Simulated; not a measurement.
Results of a calculation; reference values are marked as such.
Ionisation ladder of einsteinium, from Es XLV to Es LXVI. Each ion is in the ground configuration listed by NIST, and IE = E(next ion) - E(this ion). Level of theory: scalar-relativistic Kohn-Sham, exchange-only LDA, spin-polarised, spherical densities, point nucleus; open shells are filled with parallel spins first (spin-orbit coupling, left out, can overturn this in heavy ions) (a radial shooting solver on a logarithmic mesh with Libxc functionals).

| species | configuration | IE, Delta-SCF (eV) | -e(HOMO) (eV) | HOMO |
|---|---|---|---|---|
| Es XLV | [Kr] 4d10 4f9 | ? | 2167.0 | 4f down |
| Es XLVI | [Kr] 4d10 4f8 | 2282.0 | 2244.0 | 4f down |
| Es XLVII | [Kr] 4d10 4f7 | 2379.6 | 2340.7 | 4f up |
| Es XLVIII | [Kr] 4d10 4f6 | 2460.0 | 2420.7 | 4f up |
| Es XLIX | [Kr] 4d10 4f5 | 2541.4 | 2501.6 | 4f up |
| Es L | [Kr] 4d10 4f4 | 2623.6 | 2583.4 | 4f up |
| Es LI | [Kr] 4d10 4f3 | ? | 2666.2 | 4f up |
| Es LII | [Kr] 4d10 4f2 | ? | 2749.8 | 4f up |
| Es LIII | [Kr] 4d10 4f1 | 2875.6 | 2834.2 | 4f up |
| Es LIV | [Kr] 4d10 | 3326.1 | 3289.7 | 4d |
| Es LV | [Kr] 4d9 | 3405.0 | 3368.3 | 4d down |
| Es LVI | [Kr] 4d8 | 3484.1 | 3447.3 | 4d down |
| Es LVII | [Kr] 4d7 | 3563.6 | 3526.7 | 4d down |
| Es LVIII | [Kr] 4d6 | 3643.3 | 3606.3 | 4d down |
| Es LIX | [Kr] 4d5 | ? | 3705.5 | 4d up |
| Es LX | [Kr] 4d4 | 3825.6 | 3787.4 | 4d up |
| Es LXI | [Kr] 4d3 | 3908.1 | 3869.6 | 4d up |
| Es LXII | [Kr] 4d2 | 3990.8 | 3952.2 | 4d up |
| Es LXIII | [Kr] 4d1 | 4073.7 | 4035.0 | 4d up |
| Es LXIV | [Kr] | 4573.6 | 4536.6 | 4p |
| Es LXV | [Ar] 3d10 4s2 4p5 | 4655.0 | 4618.3 | 4p down |
| Es LXVI | [Ar] 3d10 4s2 4p4 | 4735.2 | 4699.2 | 4p down |

Estimate the withheld Delta-SCF values.

Answer. Es XLV: 2204.5 eV (NIST 2130); Es LI: 2706.8 eV (NIST 2680); Es LII: 2790.8 eV (NIST 2760); Es LIX: 3743.6 eV (NIST 3694).

Cost: 23 timed runs behind this took 0.19 to 0.26 s of wall time each (median 0.23 s), on one thread (processor not recorded).
